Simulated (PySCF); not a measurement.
## The 5-electron isoelectronic series, spin-free X2C

Calculated with PySCF 2.14 from differences of total energies of unrestricted determinants, without spin-orbit coupling. Each ion has its own even-tempered basis scaled to its charge (18s13p5d5f4g for the first); frozen: nothing. Ionisation energies in eV, correlation energies of the ion in mhartree.

```csv
ion,configuration,UHF,LDA,PBE,PBE0,r2SCAN,MP2 (all electrons),E_corr MP2,"NIST (with spin-orbit, Breit and QED)"
At⁸⁰⁺,[He] 2s2 2p1 (2P),24134.0,24120.6,24136.3,24135.9,24140.8,24134.1,-254.1,26090 ± 150 (t)
Rn⁸¹⁺,[He] 2s2 2p1 (2P),24763.0,24749.5,24765.4,24765.0,24770.0,24763.2,-254.7,26830 ± 160 (t)
Fr⁸²⁺,[He] 2s2 2p1 (2P),25401.7,25388.0,25404.2,25403.8,25408.8,25401.9,-255.5,27590 ± 170 (t)
Ra⁸³⁺,[He] 2s2 2p1 (2P),26050.1,26036.1,26052.6,26052.2,26057.3,26050.3,-256.3,28370 ± 190 (t)
Ac⁸⁴⁺,[He] 2s2 2p1 (2P),26708.3,26694.1,26710.8,26710.4,26715.6,26708.5,-257.3,29160 ± 200 (t)
Th⁸⁵⁺,[He] 2s2 2p1 (2P),27376.3,27361.8,27378.9,27378.4,27383.7,27376.5,-258.3,29970 ± 220 (t)
Pa⁸⁶⁺,[He] 2s2 2p1 (2P),28054.3,28039.6,28056.9,28056.5,28061.8,28054.5,-259.5,30800 ± 240 (t)
U⁸⁷⁺,[He] 2s2 2p1 (2P),28742.3,28727.4,28745.0,28744.5,28750.0,28742.6,-260.7,31640 ± 250 (t)
Np⁸⁸⁺,[He] 2s2 2p1 (2P),29440.5,29425.4,29443.3,29442.8,29448.4,29440.8,-262.1,32500 ± 300 (t)
Pu⁸⁹⁺,[He] 2s2 2p1 (2P),30148.9,30133.6,30151.8,30151.3,30157.0,30149.3,-263.6,33400 ± 300 (t)
```

Each ion has its own basis, so a series isn't perfectly smooth.

NIST values marked (s) are semi-empirical, (t) theoretical. Open shells are high-spin determinants of the terms that Hund's rules give.

MP2 underrates the 2s², 2p² near-degeneracy of four-electron ions.

Spin-orbit coupling of the open shells is absent from the calculated values and included in NIST's; it grows fast with Z.

At high Z the X2C-1e correlation energies are inflated by the missing two-electron picture change in the 1s pairs.
